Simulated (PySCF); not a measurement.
## Ionisation energy of Pu⁶³⁺ by level of theory

Pu⁶³⁺ [Ar] 3d10 4s2 4p1 (2P) → Pu⁶⁴⁺ [Ar] 3d10 4s2 (1S), as a difference of total energies. Calculation: PySCF 2.14, in an uncontracted even-tempered set (18 s from 9.8 bohr⁻², ratio 2.5; 14 p from 13 bohr⁻², ratio 2.5; 7 d from 23 bohr⁻², ratio 2.5; 4 f from 60 bohr⁻², ratio 2.7; 4 g from 89 bohr⁻², ratio 2.7); scalar relativity by spin-free X2C-1e. Correlated levels: outer shells: [Ne] frozen; virtual orbitals above 40 to 60 times the deepest correlated orbital energy dropped. The calculations carry no spin-orbit coupling.

```json
{"method": "UHF", "ionisation energy (eV)": "4328.6"}
{"method": "LDA", "ionisation energy (eV)": "4332.1"}
{"method": "PBE", "ionisation energy (eV)": "4331.5"}
{"method": "PBE0", "ionisation energy (eV)": "4331.1"}
{"method": "r2SCAN", "ionisation energy (eV)": "4330.9"}
{"method": "r2SCANh", "ionisation energy (eV)": "4330.8"}
{"method": "PBEsol", "ionisation energy (eV)": "4331.1"}
{"method": "MP2 (outer shells)", "ionisation energy (eV)": "4329.7"}
{"method": "SCS-MP2 (outer shells)", "ionisation energy (eV)": "4329.6"}
```

A first-order spin-orbit estimate (lowest level to lowest level, LS coupling) adds 206.1 eV.

Breit and QED terms and the two-electron picture change are absent.

First order in ζ underestimates the shift of j = l − 1/2 levels at high Z.

For comparison: 4585 ± 19 eV (theoretical estimate listed by NIST; NIST Atomic Spectra Database, ionization energies).
